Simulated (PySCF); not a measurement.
Someone meant to run SCAN/cc-pVDZ run with PySCF on C2H6AlF (SMILES [CH3][Al]([CH3])[F]), singlet, geometry from GFN2-xTB (such geometries of metal compounds can be far from the true shape).

PySCF was given this input:
```python
from pyscf import gto, scf, dft

mol = gto.M(
    atom='''
Al   -0.01873622    0.01128456   -0.01949987
C     1.82868265   -0.13941676   -0.74158589
H     2.23712794   -1.14909666   -0.65766910
H     2.53495403    0.51967783   -0.23045799
H     1.84292245    0.13399660   -1.80155726
C    -0.74425394   -0.52313267    1.75297945
H    -1.55785866   -1.24709688    1.64474875
H    -1.17283915    0.33536843    2.27920618
H     0.00348516   -0.96852525    2.41114294
F    -1.12786591    0.68936370   -1.05114186
''',
    basis='cc-pvdz',
    verbose=4,
    spin=2,
)

mf = dft.UKS(mol)
mf.xc = 'scan'
mf.kernel()
```

It wrote (shortened):

```
PySCF version 2.14.0

[INPUT] verbose = 4
[INPUT] num. atoms = 10
[INPUT] num. electrons = 40
[INPUT] charge = 0
[INPUT] spin (= nelec alpha-beta = 2S) = 2
[INPUT] symmetry False subgroup None
[INPUT] Mole.unit = angstrom
[INPUT] Symbol           X                Y                Z      unit          X                Y                Z       unit  Magmom
[INPUT]  1 Al    -0.018736220000   0.011284560000  -0.019499870000 AA   -0.035406324410   0.021324727836  -0.036849413765 Bohr   0.0
[INPUT]  2 C      1.828682650000  -0.139416760000  -0.741585890000 AA    3.455709377244  -0.263459493574  -1.401394229942 Bohr   0.0
[INPUT]  3 H      2.237127940000  -1.149096660000  -0.657669100000 AA    4.227559112212  -2.171477978052  -1.242814479589 Bohr   0.0
[INPUT]  4 H      2.534954030000   0.519677830000  -0.230457990000 AA    4.790368855062   0.982048771708  -0.435502484318 Bohr   0.0
[INPUT]  5 H      1.842922450000   0.133996600000  -1.801557260000 AA    3.482618699312   0.253216875623  -3.404449819122 Bohr   0.0
[INPUT]  6 C     -0.744253940000  -0.523132670000   1.752979450000 AA   -1.406436113728  -0.988577473112   3.312651062491 Bohr   0.0
[INPUT]  7 H     -1.557858660000  -1.247096880000   1.644748750000 AA   -2.943926208182  -2.356671554000   3.108124681221 Bohr   0.0
[INPUT]  8 H     -1.172839150000   0.335368430000   2.279206180000 AA   -2.216344781668   0.633754483525   4.307075461616 Bohr   0.0
[INPUT]  9 H      0.003485160000  -0.968525250000   2.411142940000 AA    0.006585997900  -1.830247467226   4.556399803779 Bohr   0.0
[INPUT] 10 F     -1.127865910000   0.689363700000  -1.051141860000 AA   -2.131357675133   1.302708593217  -1.986370233466 Bohr   0.0

nuclear repulsion = 151.515528601868
number of shells = 38
number of NR pGTOs = 161
number of NR cGTOs = 90
basis = cc-pvdz
ecp = {}

******** <class 'pyscf.dft.uks.UKS'> ********
method = UKS
initial guess = minao
damping factor = 0
level_shift factor = 0
DIIS = <class 'pyscf.scf.diis.CDIIS'>
diis_start_cycle = 1
diis_space = 8
diis_damp = 0
SCF conv_tol = 1e-09
SCF conv_tol_grad = None
SCF max_cycles = 50
direct_scf = True
direct_scf_tol = 1e-13
number electrons alpha = 21  beta = 19
XC library pyscf.dft.libxc version 7.1.2
    S. Lehtola, C. Steigemann, M. J. T. Oliveira, and M. A. L. Marques,  SoftwareX 7, 1–5 (2018)
XC functionals = scan
    J. Sun, A. Ruzsinszky, and J. P. Perdew,  Phys. Rev. Lett. 115, 036402 (2015)
    J. Sun, A. Ruzsinszky, and J. P. Perdew,  Phys. Rev. Lett. 115, 036402 (2015)
radial grids:
    Treutler-Ahlrichs [JCP 102, 346 (1995); DOI:10.1063/1.469408] (M4) radial grids

becke partition: Becke, JCP 88, 2547 (1988); DOI:10.1063/1.454033
pruning grids: <function nwchem_prune>
grids dens level: 3
symmetrized grids: False
atomic radii adjust function: <function treutler_atomic_radii_adjust>
small_rho_cutoff = 0
Set gradient conv threshold to 3.16228e-05
tot grids = 120528
init E= -421.956291549205

cycle= 1 E= -421.822672429091  delta_E= 0.134  |g|= 0.512  |ddm|= 1.96

cycle= 2 E= -420.893071056364  delta_E= 0.93  |g|= 1.51  |ddm|=  1.3

cycle= 3 E= -421.885734706275  delta_E= -0.993  |g|= 0.265  |ddm|= 1.14

cycle= 4 E= -421.925717577431  delta_E= -0.04  |g|= 0.049  |ddm|= 0.266

cycle= 5 E= -421.926985936999  delta_E= -0.00127  |g|= 0.0114  |ddm|= 0.0604

cycle= 6 E= -421.926780446044  delta_E= 0.000205  |g|= 0.0206  |ddm|= 0.0618

cycle= 7 E= -421.927087927898  delta_E= -0.000307  |g|= 0.00658  |ddm|= 0.0304

cycle= 8 E= -421.927106755457  delta_E= -1.88e-05  |g|= 0.00338  |ddm|= 0.0267

cycle= 9 E= -421.927115761683  delta_E= -9.01e-06  |g|= 0.00117  |ddm|= 0.0187

cycle= 10 E= -421.927116727795  delta_E= -9.66e-07  |g|= 0.000226  |ddm|= 0.00391

cycle= 11 E= -421.92711676761  delta_E= -3.98e-08  |g|= 6.14e-05  |ddm|= 0.000507

cycle= 12 E= -421.92711677242  delta_E= -4.81e-09  |g|= 3.66e-05  |ddm|= 0.000153

cycle= 13 E= -421.927116773484  delta_E= -1.06e-09  |g|= 1.73e-05  |ddm|= 6.52e-05

cycle= 14 E= -421.927116773725  delta_E= -2.41e-10  |g|= 4.26e-06  |ddm|= 2.85e-05

Extra cycle  E= -421.927116773678  delta_E= 4.63e-11  |g|= 9.09e-06  |ddm|= 3.26e-05
converged SCF energy = -421.927116773678  <S^2> = 2.0045261  2S+1 = 3.0030159
```

Question: What went wrong, and how is it mended?

Answer: The spin was typed as 2, another state of the same parity. The run ends without an error, but with the wrong result: -421.92712 Eh against -422.12499 Eh for the correct input (124.2 kcal/mol). Signs: electrons (alpha, beta) 21, 19 in place of 20, 20; <S^2> 2.00 in place of 0.00. Mend: spin=0.
```diff
     basis='cc-pvdz',
-    spin=2,
 )
-mf = dft.UKS(mol)
+mf = dft.RKS(mol)
 mf.xc = 'scan'
```
